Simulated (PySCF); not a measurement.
Unknown compound

Molecular formula: C5H4FN. Simulated spectra:

¹H NMR (500 MHz, computed): δ 8.81 (m, 1H), 8.72 (d, 1H), 7.49 (m, 1H), 7.40 (m, 1H).

¹³C{¹H} NMR (computed): δ 169.2 (C), 152.8 (CH), 146.3 (CH), 129.7 (CH), 127.9 (CH).

Method: shieldings: GIAO B97-2/pcSseg-2, structure optimised with PBE0-D3(BJ)/def2-TZVP, in PySCF 2.14.0 with density-fitted response routines (no relativistic terms, one computed conformer, isolated molecule).

Referencing at the same level of theory: ¹H (σ = 31.64 ppm), ¹³C (σ = 185.38 ppm) vs TMS.

Q: Choose the structure that fits.
A. Fc1ccncc1
B. Fc1ccccn1
C. Fc1cccnc1

A: C. 

Rings plus π bonds: 4 (1 ring in the answer). 5 carbon signals for 5 carbons: no two carbons are equivalent. Carbon types of the structure: 1 × C, 4 × CH, which accounts for all hydrogens. δC 169.2: aromatic carbon bearing fluorine; σ withdrawal by the attached heteroatom moves it downfield of the ring CH carbons. δC 152.8, 146.3: aromatic CH next to a ring nitrogen; the adjacent pyridine-type nitrogen withdraws density from it. δC 129.7, 127.9: aromatic CH; the aromatic region. δH 8.81, 8.72: hydrogen on an aromatic CH next to a ring nitrogen; ring current plus the neighbouring ring nitrogen. δH 7.49, 7.40: hydrogen on an aromatic CH; aromatic region.

The others: Fc1ccncc1 would give 3 carbon signals, not 5; Fc1ccccn1 has carbons computed at 174.1, 156.8, 147.1, 125.7, 114.6.

Splittings by ¹⁹F in the carbon and heteronuclear signals aren't shown, as no couplings were computed. Shifts are as computed. Against solution values, carbons near 30 ppm lie about +3 ppm off and those near 130 ppm about +7 ppm. Of 1211 compounds with measured shifts, 218 miss one by over three times the rms of a fit or turn the order of signals round; such compounds aren't used in these exercises. Multiplicities follow the n + 1 count of equivalent neighbours, as no J values were calculated; m marks all less simple cases, F and P coupling included.

Cost: 3 timed runs behind this (B97-2/pcSseg-2 NMR shielding; inputs of 11 atoms) needed 26 to 96 s of wall time each, on 1 to 2 threads of various Arm Neoverse and Intel Xeon processors. The hosts were shared, so the times are rough.
